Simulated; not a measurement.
As III, 31 electrons, occupied as [Ar] 3d10 4s2 4p1. Method: Dirac Kohn-Sham, PBEsol, spin-unpolarised, spherical densities, finite nucleus; open shells fill j = l - 1/2 first; Fermi nuclear charge, rms radius 4.0968 fm; computed with a radial shooting solver on a logarithmic mesh with Libxc functionals.

Unscreened Slater integrals over Kohn-Sham orbitals (cm^-1). Large and small components are both included. Empty in this configuration: 4p3/2.

integral          value
F0(4p1/2,4p1/2)   93396
F0(4p1/2,4s1/2)  100340
G1(4p1/2,4s1/2)   67054
F0(4p1/2,3d5/2)  120760
G3(4p1/2,3d5/2)  8313.2
F0(4p1/2,3d3/2)  120830
G1(4p1/2,3d3/2)  9275.1
F0(4p1/2,4p3/2)   92729
G2(4p1/2,4p3/2)   48970
F0(4s1/2,4s1/2)  109430
F0(4s1/2,3d5/2)  138870
G2(4s1/2,3d5/2)   13279
F0(4s1/2,3d3/2)  138970
G2(4s1/2,3d3/2)   13104
F0(4s1/2,4p3/2)   99478
G1(4s1/2,4p3/2)   65900
F0(3d5/2,3d5/2)  298980
F2(3d5/2,3d5/2)  140670
F4(3d5/2,3d5/2)   87984
F0(3d5/2,3d3/2)  299990
F2(3d5/2,3d3/2)  141120
G2(3d5/2,3d3/2)  140880
G4(3d5/2,3d3/2)   88124
F0(3d5/2,4p3/2)  119180
F2(3d5/2,4p3/2)   24835
G1(3d5/2,4p3/2)  8995.4
G3(3d5/2,4p3/2)  8009.1
F0(3d3/2,3d3/2)  301010
F2(3d3/2,3d3/2)  141580
F0(3d3/2,4p3/2)  119260
F2(3d3/2,4p3/2)   24670
G1(3d3/2,4p3/2)  8876.6
G3(3d3/2,4p3/2)  7918.1
F0(4p3/2,4p3/2)   92081
F2(4p3/2,4p3/2)   48671

Run time: the run behind this took 0.14 s (wall time) on one thread (processor not recorded).
